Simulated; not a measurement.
A set of 12 reactions (isomerisation), with CCSD(T)/CBS values in kJ/mol:

| reaction | ΔE |
| --- | --- |
| `[NH2][GeH2][CH2]F` → `C[NH][GeH2][F]` | -119.1 |
| `CSB(F)[SiH3]` → `FC[SiH2]BS` | 185.6 |
| `C#CCO` → `OC1C=C1` | 58.2 |
| `[AlH2][O]C[SiH3]` → `C[SiH2][AlH][OH]` | -120.7 |
| `CC1(C)CC1` → `C[C@H]1C[C@@H]1C` | 4.5 |
| `CN[SiH](C)F` → `C[SiH2]NCF` | 210.1 |
| `C=C[Si](N)(N)F` → `C[C@@]1(F)N[Si@@H]1N` | 336.9 |
| `OC[SiH2]O` → `OCO[SiH3]` | 41.1 |
| `[SiH3]/N=[CH]\[GeH3]` → `[GeH3][SiH]1CN1` | 4.4 |
| `OC1NCS1` → `NCC(O)=S` | -84.7 |
| `F[Si@H]1C[Si@H](F)C1` → `FC1(F)C[SiH]1[SiH3]` | 582.9 |
| `C[Si](S)(Cl)C=O` → `C[SiH](Cl)OC=S` | -25.2 |

Gas-phase electronic energies from the program, PBE0-D4/def2-TZVP geometries. CCSD(T)/CBS is the MP2 limit (def2-TZVPP, def2-QZVPP) plus CCSD(T) − MP2 in def2-TZVPP, frozen cores. This one scheme is used for every species. Functionals use def2-TZVPP. B3LYP here is the variant with VWN-RPA as its local correlation; programs differ in this. For Ge outer-core shells are correlated without core-valence functions, which leaves a few kJ/mol of doubt a bond. Scalar relativity is left out up to krypton. One conformer a species, not always the lowest.

Question: Give the mean, mean absolute and largest difference (level minus CCSD(T)/CBS, kJ/mol) for: B3LYP-D4, ωB97X-V, ωB97M-V, PBE, r2SCAN, B3LYP, HF/def2-TZVPP, CCSD(T)/def2-TZVPP, HF/def2-QZVPP, MP2/def2-QZVPP, SCS-MP2/def2-QZVPP, HF/CBS(def2), MP2/CBS(def2), CCSD/CBS(def2). (An estimate is asked.)

Answer: the program gave:
```tsv
level	mean	mean absolute	largest
B3LYP-D4	-3.7	7.8	-28.9
ωB97X-V	-6.3	10.2	-28.4
ωB97M-V	-2.7	5.5	-16.3
PBE	-14.6	16.9	-65.5
r2SCAN	-8.3	8.8	-26.1
B3LYP	-5.8	9.4	-33.3
HF/def2-TZVPP	4.2	13.2	38.4
CCSD(T)/def2-TZVPP	-1.3	3.6	-12.6
HF/def2-QZVPP	4.6	13.8	38.3
MP2/def2-QZVPP	2.2	5.4	27.6
SCS-MP2/def2-QZVPP	2.9	5.1	16.3
HF/CBS(def2)	4.7	13.9	38.2
MP2/CBS(def2)	2.7	6.3	31.4
CCSD/CBS(def2)	1.4	2.1	6.4
```

The largest T1 diagnostic in the set is 0.016, for `NCC(O)=S` (customary mark 0.02).

CCSD(T)/CBS is a level of theory with its own doubt, and the functionals carry their triple-zeta basis error, so these figures describe this set and don't rank the functionals.

Wall-clock times of runs on species here (8 to 15 atoms): PBE0-D4/def2-TZVPP single point (24 runs), 1.2 to 5.5 s each on 2 to 4 threads, plus one NVIDIA H100 GPU for 4 of the runs; wB97X-V/def2-TZVPP single point (24 runs), 2.4 to 14 s each on 2 to 4 threads, plus one NVIDIA H100 GPU for 4 of the runs; MP2/def2-QZVPP single point (23 runs), 4.1 to 56 s each on 2 to 4 threads, plus one NVIDIA H100 GPU for 4 of the runs; CCSD(T)/def2-TZVPP single point (24 runs), 4.5 s to 20 min each on 2 to 4 threads, plus one NVIDIA H100 GPU for 4 of the runs. They ran on various AMD EPYC, Arm Neoverse and Intel Xeon processors. The hosts and some GPUs were shared with other jobs. The program was a development build.
